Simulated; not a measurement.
The structure below was handed to an optimiser as a first guess. C2H8AlN, drawn as [CH3][AlH][CH2]N.

```xyz
12

C      1.1563    -0.4697    -0.1074
Al    -0.5478     0.1934     0.6948
C     -2.2643    -0.0512    -0.2830
N      2.0785     0.6396    -0.3140
H      0.9153    -0.9425    -1.0832
H      1.6106    -1.2302     0.5644
H     -0.5317     0.9225     2.1149
H     -2.7186     0.9404    -0.4852
H     -2.0706    -0.5726    -1.2428
H     -2.9580    -0.6578     0.3347
H      2.4142     0.9622     0.6228
H      2.9161     0.2658    -0.8159
```
Charge 0, spin multiplicity 1.

Q: Does this structure survive relaxation with PBE/def2-TZVP, restricted as run, and what comes out?

A: After 22 energy evaluations the energy has fallen by 53.7 kJ/mol and it rearranges. Against the intended bonding: Newly counted as bonds: Al2–N4 (2.85 → 2.03 Å). The end point (C1): minimum.

Final geometry:
```xyz
12

C      1.2273    -0.9564     0.1386
Al    -0.3447     0.0456     0.7779
C     -1.9530     0.1920    -0.3537
N      1.3665     0.5423    -0.1899
H      1.2154    -1.5432    -0.7858
H      2.0489    -1.2874     0.7814
H     -0.2687     0.6260     2.2691
H     -2.3649     1.2134    -0.3519
H     -1.7592    -0.0894    -1.4007
H     -2.7530    -0.4717     0.0126
H      2.1463     0.9903     0.2901
H      1.4391     0.7386    -1.1877
```

Another start of this set ends 92.2 kJ/mol lower at this level (C[CH2][AlH][NH2]; Cs). Bonds are judged by distance (1.2 times the sum of covalent radii, 1.32 for bridging hydrogen, 1.5 where pieces are held stiffly; atoms across a flat four-ring of two O, N, S or halogen bridges, and doubly bridged s-block atoms, are not joined).
